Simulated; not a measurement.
SnEt(SiH3)3 (C2H14Si3Sn). The state is a singlet with charge 0. Geometry PBE-D4/def2-SVP.

Cartesian coordinates in Å:
```
Sn -0.148 -0.439 -0.033
C 1.097 0.977 -1.170
C 1.208 2.342 -0.495
H 0.644 1.052 -2.180
H 2.089 0.495 -1.293
H 1.841 3.039 -1.086
H 0.218 2.828 -0.373
H 1.661 2.271 0.516
Si -0.325 -2.713 -1.256
H 1.038 -3.331 -1.433
H -0.942 -2.539 -2.620
H -1.179 -3.671 -0.469
Si -2.507 0.589 0.259
H -3.146 0.848 -1.082
H -2.431 1.900 0.999
H -3.403 -0.337 1.038
Si 0.907 -0.777 2.308
H 2.289 -1.368 2.190
H 0.067 -1.704 3.146
H 1.023 0.538 3.035
```

In the def2 sets Sn takes a core potential; there is no spin–orbit coupling.

Estimate the orbital energies around the gap (eV) with PBE-D4/def2-SVP, revPBE-D4/def2-TZVP, r2SCAN-D4/def2-TZVP, PBE0-D4/def2-TZVPD, r2SCAN0-D4/def2-TZVP.


```json
{"orbital": "HOMO−9", "PBE-D4/def2-SVP": "-8.58", "revPBE-D4/def2-TZVP": "-8.60", "r2SCAN-D4/def2-TZVP": "-8.98", "PBE0-D4/def2-TZVPD": "-10.02", "r2SCAN0-D4/def2-TZVP": "-10.24"}
{"orbital": "HOMO−8", "PBE-D4/def2-SVP": "-8.51", "revPBE-D4/def2-TZVP": "-8.54", "r2SCAN-D4/def2-TZVP": "-8.92", "PBE0-D4/def2-TZVPD": "-9.91", "r2SCAN0-D4/def2-TZVP": "-10.14"}
{"orbital": "HOMO−7", "PBE-D4/def2-SVP": "-8.47", "revPBE-D4/def2-TZVP": "-8.49", "r2SCAN-D4/def2-TZVP": "-8.88", "PBE0-D4/def2-TZVPD": "-9.86", "r2SCAN0-D4/def2-TZVP": "-10.09"}
{"orbital": "HOMO−6", "PBE-D4/def2-SVP": "-8.38", "revPBE-D4/def2-TZVP": "-8.42", "r2SCAN-D4/def2-TZVP": "-8.79", "PBE0-D4/def2-TZVPD": "-9.80", "r2SCAN0-D4/def2-TZVP": "-10.03"}
{"orbital": "HOMO−5", "PBE-D4/def2-SVP": "-8.37", "revPBE-D4/def2-TZVP": "-8.40", "r2SCAN-D4/def2-TZVP": "-8.78", "PBE0-D4/def2-TZVPD": "-9.75", "r2SCAN0-D4/def2-TZVP": "-9.99"}
{"orbital": "HOMO−4", "PBE-D4/def2-SVP": "-8.34", "revPBE-D4/def2-TZVP": "-8.37", "r2SCAN-D4/def2-TZVP": "-8.76", "PBE0-D4/def2-TZVPD": "-9.73", "r2SCAN0-D4/def2-TZVP": "-9.97"}
{"orbital": "HOMO−3", "PBE-D4/def2-SVP": "-8.27", "revPBE-D4/def2-TZVP": "-8.31", "r2SCAN-D4/def2-TZVP": "-8.68", "PBE0-D4/def2-TZVPD": "-9.67", "r2SCAN0-D4/def2-TZVP": "-9.90"}
{"orbital": "HOMO−2", "PBE-D4/def2-SVP": "-6.46", "revPBE-D4/def2-TZVP": "-6.43", "r2SCAN-D4/def2-TZVP": "-6.71", "PBE0-D4/def2-TZVPD": "-7.53", "r2SCAN0-D4/def2-TZVP": "-7.67"}
{"orbital": "HOMO−1", "PBE-D4/def2-SVP": "-6.44", "revPBE-D4/def2-TZVP": "-6.42", "r2SCAN-D4/def2-TZVP": "-6.67", "PBE0-D4/def2-TZVPD": "-7.46", "r2SCAN0-D4/def2-TZVP": "-7.60"}
{"orbital": "HOMO", "PBE-D4/def2-SVP": "-6.42", "revPBE-D4/def2-TZVP": "-6.39", "r2SCAN-D4/def2-TZVP": "-6.66", "PBE0-D4/def2-TZVPD": "-7.42", "r2SCAN0-D4/def2-TZVP": "-7.56"}
{"orbital": "LUMO", "PBE-D4/def2-SVP": "-1.07", "revPBE-D4/def2-TZVP": "-1.18", "r2SCAN-D4/def2-TZVP": "-1.06", "PBE0-D4/def2-TZVPD": "-0.59", "r2SCAN0-D4/def2-TZVP": "-0.41"}
{"orbital": "LUMO+1", "PBE-D4/def2-SVP": "-0.80", "revPBE-D4/def2-TZVP": "-0.96", "r2SCAN-D4/def2-TZVP": "-0.76", "PBE0-D4/def2-TZVPD": "-0.35", "r2SCAN0-D4/def2-TZVP": "-0.11"}
{"orbital": "LUMO+2", "PBE-D4/def2-SVP": "-0.73", "revPBE-D4/def2-TZVP": "-0.90", "r2SCAN-D4/def2-TZVP": "-0.75", "PBE0-D4/def2-TZVPD": "-0.34", "r2SCAN0-D4/def2-TZVP": "-0.10"}
{"orbital": "LUMO+3", "PBE-D4/def2-SVP": "-0.71", "revPBE-D4/def2-TZVP": "-0.87", "r2SCAN-D4/def2-TZVP": "-0.72", "PBE0-D4/def2-TZVPD": "-0.29", "r2SCAN0-D4/def2-TZVP": "-0.01"}
{"orbital": "LUMO+4", "PBE-D4/def2-SVP": "0.00", "revPBE-D4/def2-TZVP": "-0.24", "r2SCAN-D4/def2-TZVP": "-0.01", "PBE0-D4/def2-TZVPD": "-0.02", "r2SCAN0-D4/def2-TZVP": "0.63"}
{"orbital": "LUMO+5", "PBE-D4/def2-SVP": "0.12", "revPBE-D4/def2-TZVP": "-0.10", "r2SCAN-D4/def2-TZVP": "0.12", "PBE0-D4/def2-TZVPD": "0.21", "r2SCAN0-D4/def2-TZVP": "0.77"}
```

Wall times with 20 atoms in the input: PBE-D4/def2-SVP single point, 4 s; revPBE-D4/def2-TZVP single point, 7.6 s; r2SCAN-D4/def2-TZVP single point, 14 s; r2SCAN0-D4/def2-TZVP single point, 18 s; PBE0-D4/def2-TZVPD single point, 26 s. They ran on 4 threads of Intel Xeon at 2.5 GHz. Launch command: `dft run in.yaml --threads 4 --pin off --events-out ev --progress --plain --max-ram 4787MiB`. The times give a sense of scale, and aren't a controlled comparison. The hosts were shared with other jobs. The program was a development build.
